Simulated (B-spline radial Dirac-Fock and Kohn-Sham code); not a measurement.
## Auger decay of the N4 hole in Lv

System: the Lv atom in the configuration [Rn] 5f14 6d10 7s2 7p4 (predicted ground configuration).

The computed values come from an atomic code on a B-spline grid: one-electron (LDA, Dirac) transition rates at Dirac-Fock energies. Kinetic energies are configuration averages from the vacuum level; the two-hole energies are estimated from single-hole states.

| transition | kinetic energy (eV) | width (meV) | share (%) |
| --- | --- | --- | --- |
| N4-N6O3 | 79.66 | 988 | 13.1 |
| N4-N6O4 | 262.3 | 1000 | 13.3 |
| N4-N6O5 | 301.0 | 997 | 13.2 |
| N4-N7O4 | 304.1 | 1020 | 13.6 |
| N4-N6P1 | 461.9 | 259 | 3.4 |
| N4-N6P2 | 511.1 | 255 | 3.4 |
| N4-N6O6 | 524.4 | 177 | 2.3 |
| N4-N6O7 | 532.6 | 196 | 2.6 |
| N4-N6P3 | – | 189 | 2.5 |
| N4-N6P4 | 639.8 | 120 | 1.6 |
| N4-N6P5 | 645.8 | 133 | 1.8 |
| N4-O3O4 | 915.3 | 150 | 2.0 |
| N4-O4O4 | 1097.1 | 110 | 1.5 |
| N4-O4O5 | 1134.9 | 210 | 2.8 |
| N4-O4O6 | 1359.1 | 164 | 2.2 |
| N4-O4O7 | 1365.2 | 227 | 3.0 |

A dash stands for an energy that rests on an unreliable hole state.

Coster-Kronig rates are the weakest part of this model and often come out 1.5 to 2.5 times too large. The listed channels hold 82 % of the non-radiative rate. Summed by principal shells, of 7.53 eV in all: NNO 60.1 %, NOO 18.0 %, NNP 16.6 %, NOP 3.7 %, NNQ 1.2 %.
